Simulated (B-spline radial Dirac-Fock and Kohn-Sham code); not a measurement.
Photoemission from Rn²⁺ at 6000 eV, detector at θ = 54.7°, φ = 180°

System: the Rn²⁺ ion, [Xe] 4f14 5d10 6s2 6p4. These are calculated numbers from a B-spline atomic structure program; the model is Dirac-Hartree-Slater photoionisation with a Latter tail; cross sections with all multipoles, angular parameters from the dipole term and its interference with E2. Thresholds are orbital energies of the model. For linearly polarised light dσ/dΩ = σ/(4π) [1 + β P₂(cos θ) + (δ + γ cos²θ) sin θ cos φ], with θ from the polarisation vector and φ the angle between the beam and the projection of the electron momentum on the plane normal to the polarisation. The dipole factor is 1 + βP₂ and the non-dipole term is the rest of the bracket. Open shells are filled statistically over j.

| subshell | threshold (eV) | σ (kb) | β | γ | δ | dipole factor | non-dipole term | dσ/dΩ (kb/sr) |
| --- | --- | --- | --- | --- | --- | --- | --- | --- |
| 3s | 4469.4 | 10.8 | 1.84 | 0.88 | -0.002 | 1.002 | -0.237 | 0.658 |
| 3p1/2 | 4169.6 | 16.2 | 1.47 | 0.20 | 0.016 | 1.001 | -0.066 | 1.21 |
| 3p3/2 | 3538.9 | 34.7 | 1.55 | -0.05 | 0.014 | 1.001 | +0.002 | 2.77 |
| 3d3/2 | 3042.6 | 36.8 | 1.24 | 0.21 | 0.090 | 1.001 | -0.130 | 2.55 |
| 3d5/2 | 2909.8 | 48.9 | 1.23 | 0.32 | 0.085 | 1.001 | -0.157 | 3.29 |
| 4s | 1094.1 | 3.48 | 1.87 | 0.11 | -0.004 | 1.002 | -0.026 | 0.270 |
| 4p1/2 | 960.0 | 4.47 | 1.68 | 0.01 | -0.008 | 1.001 | +0.005 | 0.358 |
| 4p3/2 | 800.4 | 8.70 | 1.74 | 0.00 | 0.012 | 1.002 | -0.010 | 0.687 |
| 4d3/2 | 580.5 | 6.89 | 1.40 | 0.58 | 0.077 | 1.001 | -0.222 | 0.427 |
| 4d5/2 | 550.5 | 9.14 | 1.30 | 0.65 | 0.079 | 1.001 | -0.242 | 0.553 |
| 4f5/2 | 261.8 | 1.67 | 0.93 | 1.15 | 0.254 | 1.001 | -0.520 | 0.0640 |
| 4f7/2 | 254.4 | 2.05 | 0.90 | 1.16 | 0.260 | 1.001 | -0.528 | 0.0771 |
| 5s | 232.7 | 0.862 | 1.88 | 0.02 | -0.004 | 1.002 | -0.003 | 0.0685 |
| 5p1/2 | 183.2 | 0.988 | 1.71 | 0.03 | -0.009 | 1.001 | -0.001 | 0.0787 |
| 5p3/2 | 149.1 | 1.84 | 1.77 | 0.04 | 0.012 | 1.002 | -0.021 | 0.144 |
| 5d3/2 | 77.10 | 1.08 | 1.41 | 0.64 | 0.073 | 1.001 | -0.235 | 0.0658 |
| 5d5/2 | 72.34 | 1.41 | 1.30 | 0.70 | 0.077 | 1.001 | -0.253 | 0.0839 |
| 6s | 44.98 | 0.155 | 1.88 | 0.01 | -0.004 | 1.002 | +0.001 | 0.0124 |
| 6p1/2 | 32.16 | 0.0971 | 1.71 | 0.04 | -0.009 | 1.002 | -0.002 | 0.00772 |
| 6p3/2 | 27.29 | 0.170 | 1.77 | 0.05 | 0.012 | 1.002 | -0.023 | 0.0133 |
